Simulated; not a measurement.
Reaction (formal exchange of groups at the Si–B bond): `CB(C)[SiH3]` + `B1CO1` → `[SiH3]B1CO1` + `CBC`

Program: an electronic-structure code. Geometries: PBE0-D4/def2-TZVP. ΔE: electronic, gas phase. CCSD(T)/CBS is the MP2 limit (def2-TZVPP, def2-QZVPP) plus CCSD(T) − MP2 in def2-TZVPP, frozen cores. Functionals use def2-TZVPP. B3LYP here is the variant with VWN-RPA as its local correlation; programs differ in this.

| level | ΔE (eV) |
| --- | --- |
| PBE-QIDH | -0.15 |
| PBE | -0.14 |
| BLYP | -0.18 |
| B3LYP | -0.18 |
| RPA@PBE/def2-TZVPP | -0.15 |
| CCSD/def2-SVP | -0.15 |
| SCS-MP2/def2-TZVPP | -0.16 |
| CCSD/def2-TZVPP | -0.15 |

Q: What does CCSD(T)/CBS give? (An estimate is asked.)

A: Computed: -0.13 eV. The listed levels differ from it by -0.02, -0.01, -0.05, -0.05, -0.02, -0.02, -0.03, -0.02 eV.

Largest T1 diagnostic among the species: 0.016.

Leaving LDA and LC-ωPBE aside and taking each functional with its dispersion term where it has one, the values, not all of them listed here, spread over 0.07 eV, from B2PLYP to revPBE-D4. LDA lies +0.04 eV from PBE without D4. In def2-TZVPP, CCSD(T) changes the Hartree–Fock value by +0.05 eV (the triples alone add +0.01 eV) and MP2 changes it by +0.05 eV.

CCSD(T)/CBS has its own doubt, a few kJ/mol and more with outer-core shells, so smaller differences from it don't rank the levels.

Wall-clock times of runs on species here (6 to 13 atoms): LC-wPBE/def2-TZVPP single point (2 runs), 1.1 to 2.2 s each on 2 threads; PBE0-D4/def2-TZVP vibrational analysis (4 runs), 29 s to 1.8 min each on 2 to 4 threads. They ran on Arm Neoverse V1 or Arm Neoverse V2 (where recorded). Some hosts were shared, so the times are rough. The program was a development build.
